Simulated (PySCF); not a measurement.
**Correlation energy of W⁻ (tungsten, charge -1)**

[Xe] 4f14 5d5 6s2, high-spin 6S determinant. Computed with PySCF 2.14 in aug-cc-pVTZ-PP with ECP60MDF, with a scalar-relativistic core potential. Frozen: 5s2 5p6; 7 electrons correlated.

```json
{"level": "CCSD", "correlation energy (mhartree)": "-126.89"}
{"level": "(T)", "correlation energy (mhartree)": "-8.23"}
{"level": "CCSD(T)", "correlation energy (mhartree)": "-135.12"}
```

Diagnostics: T1 = 0.14, D1 = 0.4956, largest double amplitude 0.065.

T1 exceeds 0.03, a sign that the reference determinant is poor.

Cost of the coupled-cluster step: roughly 60 core-seconds, for 7 correlated electrons.
